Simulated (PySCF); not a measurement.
## NMR parameters of Mo(NCH)(CO)5

Mo(NCH)(CO)5, C6HMoNO5, point group C4v.

Cartesian coordinates in Å; atom numbers follow the order of the lines, from 1:
```xyz
14

Mo    0.0007   -0.0014   -0.3118
N    -0.0034   -0.0094    1.8398
C    -0.0096   -0.0145    2.9940
H    -0.0171   -0.0190    4.0729
C     0.0012    0.0052   -2.3059
O     0.0005    0.0089   -3.4545
C     2.0480   -0.0170   -0.3315
O     3.1911   -0.0262   -0.3733
C    -2.0467    0.0130   -0.3344
O    -3.1897    0.0213   -0.3774
C     0.0155    2.0462   -0.3211
O     0.0238    3.1897   -0.3515
C    -0.0131   -2.0486   -0.3323
O    -0.0207   -3.1919   -0.3699
```

GIAO calculations in PySCF 2.14 on the PBE0-D3(BJ)/def2-SVP structure: isolated species, scalar relativity only through the core potential, equivalent atoms averaged; basis pcSseg-1 (def2-TZVP on Mo).

Question: Give the isotropic shieldings (ppm) with PBE0, wB97X-D.

Answer: 
```csv
atoms,environment,PBE0,wB97X-D
O6,oxygen bonded to C,-86.9,-88.7
O8/O10/O12/O14,oxygen bonded to C,-84.9,-87.0
N2,"nitrogen bonded to C, Mo",-1.5,-2.7
C5,"carbon bonded to Mo, O",-36.5,-39.2
C7/C9/C11/C13,"carbon bonded to Mo, O",-31.3,-33.7
C3,"carbon bonded to N, H",63.7,60.8
H4,hydrogen on a carbon bonded to N,27.79,27.98
HOMO–LUMO gap (eV),–,4.79,7.97
```

Question: And the chemical shifts, against references computed in the same way?

Answer: 
```tsv
atoms	nucleus, reference	PBE0	wB97X-D
O6	17O, H2O	421.4	421.9
O8/O10/O12/O14	17O, H2O	419.4	420.2
N2	15N, NH3	267.2	266.7
C5	13C, TMS	220.9	223.7
C7/C9/C11/C13	13C, TMS	215.7	218.2
C3	13C, TMS	120.7	123.8
H4	1H, TMS	3.48	3.40
```

Question: Which part of the shielding of O6 depends on the functional?

Answer: Diamagnetic: PBE0 401, wB97X-D 401 ppm; paramagnetic: PBE0 -487, wB97X-D -490 ppm. The diamagnetic part, set mainly by inner electrons, hardly moves; the paramagnetic part goes with low-lying magnetically allowed excitations and carries the spread.

Mo is described by an effective core potential, so it has no shielding of its own here; spin–orbit effects on the atoms bonded to it, which can be large, are absent, and the values of these neighbours are rough. Unscaled 17O shifts of doubly bonded oxygen tend to come out too high, by tens of ppm or more. Experimental scales use liquid or dissolved standards, which lie at an offset from isolated NH3 (liquid NH3: subtract about 20 ppm) and H2O (liquid H2O: subtract about 36 ppm). Unscaled 15N shifts of sp2 nitrogen come out 20 to 40 ppm too high even then.

Wall time of the runs with 14 atoms in the input: wB97X-D/pcSseg-1 Mo:def2-TZVP NMR shielding, 2.9 min; PBE0/pcSseg-1 Mo:def2-TZVP NMR shielding, 3.1 min. They ran on one thread of AMD EPYC. This isn't a like-for-like benchmark. The hosts were shared, so the times are rough.
